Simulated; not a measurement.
Program: an electronic-structure code. Geometries: PBE0-D4/def2-TZVP. ΔE: electronic, gas phase. CBS: MP2 limit from def2 TZ/QZ plus the TZ coupled-cluster correction, frozen cores. DFT in def2-TZVPP. B3LYP here is the variant with VWN-RPA as its local correlation; programs differ in this. HSE06 is defined as in plane-wave codes. def2 core potentials past Kr. For In outer-core shells are correlated without core-valence functions, which leaves a few kJ/mol of doubt a bond. One conformer a species, not always the lowest.

Reaction (formal exchange of groups at a C–In bond): `C[O][InH][C]#N` + ethanol → `N#CCCO` + `C[O][InH2]`

(1) Is it downhill or uphill in electronic energy at CCSD(T)/CBS, and by how much? (Best estimate.)

(2) What do these levels give: B97M-V, PBE0-D4, B3LYP-D4, HSE06-D4, B2PLYP, revPBE, PBE0, CAM-B3LYP, RPA@PBE/def2-TZVPP, CCSD(T)/def2-SVP, SCS-MP2/def2-TZVPP, CCSD(T)/def2-TZVPP? (Estimate.)

Largest T1 diagnostic among the species: 0.017.

Results:

(1) The calculation gave: Uphill: ΔE = +14.0 kcal/mol.

(2) The calculation gave: B97M-V 9.5, PBE0-D4 10.1, B3LYP-D4 11.2, HSE06-D4 10.2, B2PLYP 12.8, revPBE 10.6, PBE0 10.2, CAM-B3LYP 11.2, RPA@PBE/def2-TZVPP 14.5, CCSD(T)/def2-SVP 11.8, SCS-MP2/def2-TZVPP 14.5, CCSD(T)/def2-TZVPP 14.0 kcal/mol.

At CCSD(T), def2-SVP lies −2.1 kcal/mol from the extrapolated value and def2-TZVPP +0.1 kcal/mol. Leaving LDA and LC-ωPBE aside and taking each functional with its dispersion term where it has one, the values spread over 3.3 kcal/mol, from B97M-V to B2PLYP. LDA lies −3.6 kcal/mol from PBE without D4.

Wall-clock times of runs on species here (8 to 10 atoms): LC-wPBE/def2-TZVPP single point (2 runs), 1.3 to 1.9 s each on 4 threads; CCSD(T)/def2-SVP single point (4 runs), 1.8 to 4.9 s each on 2 to 4 threads; B97M-V/def2-TZVPP single point (4 runs), 4.6 to 7 s each on 2 to 4 threads; PBE0-D4/def2-TZVP vibrational analysis (4 runs), 48 s to 2.2 min each on 2 to 4 threads. The processor was Arm Neoverse V2 (where recorded). Some hosts were shared, so the times are rough. The program was a development build.
